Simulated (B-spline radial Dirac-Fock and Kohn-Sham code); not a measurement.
## Two-hole binding energies of Cm

System: the free curium atom, [Rn] 5f8 7s2 (not the ground configuration).

Method: ΔSCF Dirac-Fock with Breit, self-energy and vacuum polarisation, finite nucleus, configuration average. Computed with a radial B-spline solver. U is the two-hole binding energy less the two single-hole energies, the effective repulsion of the holes after relaxation. Each two-hole energy is an average over J within one jj subconfiguration.

| holes | E(a) (eV) | E(b) (eV) | E(ab) (eV) | U (eV) |
| --- | --- | --- | --- | --- |
| 2p1/2⁻¹ 2p3/2⁻¹ | 23655.2 | 18972.8 | 42982.6 | 354.6 |
| 2p3/2⁻² | 18972.8 | 18972.8 | ? | ? |
| 2s⁻¹ 3p1/2⁻¹ | 24534.9 | 5949.5 | 30630.8 | 146.5 |
| 2p1/2⁻¹ 3s⁻¹ | 23655.2 | 6348.1 | 30142.2 | 138.9 |
| 2s⁻¹ 3p3/2⁻¹ | 24534.9 | 4849.5 | 29508.7 | 124.3 |
| 2s⁻¹ 3d3/2⁻¹ | 24534.9 | 4229.7 | 28907.1 | 142.5 |
| 2s⁻¹ 3d5/2⁻¹ | 24534.9 | 4014.7 | 28683.4 | 133.7 |
| 2p1/2⁻¹ 3p3/2⁻¹ | 23655.2 | 4849.5 | 28636.8 | 132.1 |
| 2p1/2⁻¹ 3d5/2⁻¹ | 23655.2 | 4014.7 | 27807.5 | 137.6 |
| 2p3/2⁻¹ 3d3/2⁻¹ | 18972.8 | 4229.7 | 23346.4 | 143.9 |
| 3p1/2⁻² | 5949.5 | 5949.5 | 12008.0 | 109.0 |
| 4f5/2⁻¹ 4f7/2⁻¹ | 491.1 | 477.1 | 1005.9 | 37.8 |
| 5p1/2⁻² | 317.4 | 317.4 | 655.4 | 20.7 |
| 5p1/2⁻¹ 5p3/2⁻¹ | 317.4 | 245.2 | 580.4 | 17.9 |

Q: Give the missing two-hole energy and U.

A: E(ab) = 38269.8 eV and U = 324.3 eV.
